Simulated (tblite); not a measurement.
Compound: C5H5ClN (doublet state).
Bonds: C1–C2 (double), C2–C3, C3–N4 (triple), C2–C5, C5–C6, C6–Cl7. Hydrogens: H8, H9 on C1; H10, H11 on C5; H12 on C6.

The geometry is computed with GFN2-xTB (gas phase). This method treats the open shell by occupation alone, without spin polarisation.

(1) List the bond lengths, angles and torsions at this level.

Answers

(1) 
```csv
bond,length (Å)
C1=C2,1.332
C2–C3,1.413
C3≡N4,1.147
C2–C5,1.520
C5–C6,1.481
C6–Cl7,1.693
C1–H8,1.077
C1–H9,1.077
"C5–H10, C5–H11",1.091
C6–H12,1.076
```

Bonds in one row agree within 0.01 Å and their mean is given. A selection of angles:
```csv
angle,degrees
C2–C1–H8,121.3
C2–C1–H9,121.7
H8–C1–H9,117.0
C1–C2–C3,121.2
C1–C2–C5,123.6
C3–C2–C5,115.1
C2–C3–N4,178.6
C2–C5–C6,107.5
C2–C5–H10,110.0
C6–C5–H10,109.5
C6–C5–H11,110.9
H10–C5–H11,109.9
C5–C6–Cl7,119.1
C5–C6–H12,121.2
Cl7–C6–H12,115.7
```

Dihedral angles: C1–C2–C5–C6 -99° (anticlinal); C2–C5–C6–Cl7 78° (synclinal). The mirror-image conformer, all signs reversed, is as good.

Of the pairs four or more bonds apart, H8···H11 is among the closest relative to their van der Waals radii: 2.45 Å, 102 % of the sum of Bondi's values. C1 (carbon bonded to C and 2 H) is planar (angles 121.7°, 121.3° and 117.0°, sum 360.0°, 0.00 Å off the plane of its three neighbours). C2 (carbon bonded to 3 C) is planar (angles 123.6°, 121.2° and 115.1°, sum 359.9°, 0.03 Å off the plane of its three neighbours). The C–C distances run from 1.332 Å (C1=C2, drawn double) to 1.520 Å (C2–C5, drawn single), a spread of 0.188 Å. C6 (carbon bonded to C, Cl and H) has angles 121.2°, 119.1° and 115.7°, sum 356.0°, 0.16 Å off the plane of its three neighbours.

Point group: C1 (no symmetry element, even within 0.4 Å). Its GFN2-xTB frequencies are all real (lowest 36 cm⁻¹). 3 starts were optimised and ended at 0.00, 0.00 and 1.26 kcal/mol (GFN2-xTB); the lowest of these is shown.

Wall times with 12 atoms in the input: GFN2-xTB harmonic vibrations run, 1 s; GFN2-xTB geometry optimisation, 1.4 s. They ran on one thread of Intel Xeon Platinum 8259CL. Each time covers all that its run computed. The hosts were shared with other jobs.
